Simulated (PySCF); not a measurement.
A GIAO shielding run with PySCF 2.14.0 with density-fitted response routines (density fitting, scalar relativity only through the core potential, gas phase) on `[O+]#[C-]->[W-]([Cl])(<-[C-]#[O+])(<-[C-]#[O+])(<-[C-]#[O+])<-[C-]#[O+]`, [C5ClO5W]-:

```
$ OMP_NUM_THREADS=1 python probes_run.py task.json out

{"job": {"kind": "nmr", "xc": "PBE0", "basis": {"default": "pcSseg-1", "W": "def2-TZVP"}}, "charge": -1, "multiplicity": 1}
W      0.008557    -0.005716     0.209376
Cl    -0.007396    -0.025048     2.776515
C      0.019587     0.000843    -1.766382
O      0.026315     0.001638    -2.932427
C      2.067001     0.005115     0.228079
O      3.217637     0.009444     0.202948
C     -2.049245    -0.018684     0.207768
O     -3.199683    -0.025933     0.173837
C     -0.003299     2.051738     0.248343
O     -0.008502     3.202425     0.247125
C      0.019754    -2.063992     0.233053
O      0.024725    -3.214582     0.222756
```

Hardware: 1 thread of an Arm Neoverse V2, shared host. The job also computes population analyses, field gradients.

Question: How large is the calculation?

Answer: 102 electrons, 234 basis functions and 1256 auxiliary functions.

Question: How long does it take, and how much memory does it need?

Answer: 61 s of wall time, with 14 SCF cycles and 5 response iterations; peak memory 1.5 GiB. Times on a shared host scatter by some tens of per cent.

Question: And these other runs on the same molecule and hardware: GIAO shielding at B3LYP/pcSseg-1 (def2-TZVP on W)?

Answer: B3LYP/pcSseg-1 (def2-TZVP on W): 234 functions, 43 s.
